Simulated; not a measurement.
The numbers below are computed, except where a source is named.
Species: Lv. Configuration: [Rn] 5f14 6d10 7s2 7p4 (a chosen configuration; the ground configuration is not known). Level of theory: scalar-relativistic Kohn-Sham, LDA (Slater exchange, Perdew-Zunger correlation), spin-polarised, spherical densities, point nucleus; open shells are filled with parallel spins first (spin-orbit coupling, left out, can overturn this in heavy ions) (a radial shooting solver on a logarithmic mesh with Libxc functionals).

Normalised radial functions P(r) = r R(r), r in bohr:

| r | 7s up |
|---|---|
| 0.0004332 | 0.0535 |
| 0.0005966 | 0.0615 |
| 0.0008216 | 0.0699 |
| 0.001131 | 0.0781 |
| 0.001558 | 0.0851 |
| 0.002146 | 0.0893 |
| 0.002955 | 0.0884 |
| 0.00407 | 0.0792 |
| 0.00556 | 0.0589 |
| 0.007656 | 0.0236 |
| 0.01054 | -0.0256 |
| 0.01452 | -0.0802 |
| 0.02 | -0.1192 |
| 0.02754 | -0.1104 |
| 0.03792 | -0.0290 |
| 0.05222 | 0.1003 |
| 0.07192 | 0.1706 |
| 0.09904 | 0.0591 |
| 0.1364 | -0.1698 |
| 0.1878 | -0.1940 |
| 0.2587 | 0.1265 |
| 0.3562 | 0.3060 |
| 0.4906 | -0.0819 |
| 0.6756 | -0.4580 |
| 0.9229 | -0.1249 |
| 1.271 | 0.5767 |
| 1.75 | 0.8622 |
| 2.41 | 0.6236 |
| 3.319 | 0.2664 |
| 4.571 | 0.0655 |
| 6.295 | 0.0081 |
| 8.669 | 0.0004 |

7s up: eigenvalue -22.482 eV, 6 radial nodes at r = 0.00901, 0.0409, 0.108, 0.232, 0.468, 0.978 bohr, <r> = 1.94 bohr, 90 % of the charge inside 2.79 bohr.

The calculation behind this took 0.49 s of wall time on one thread (processor not recorded).
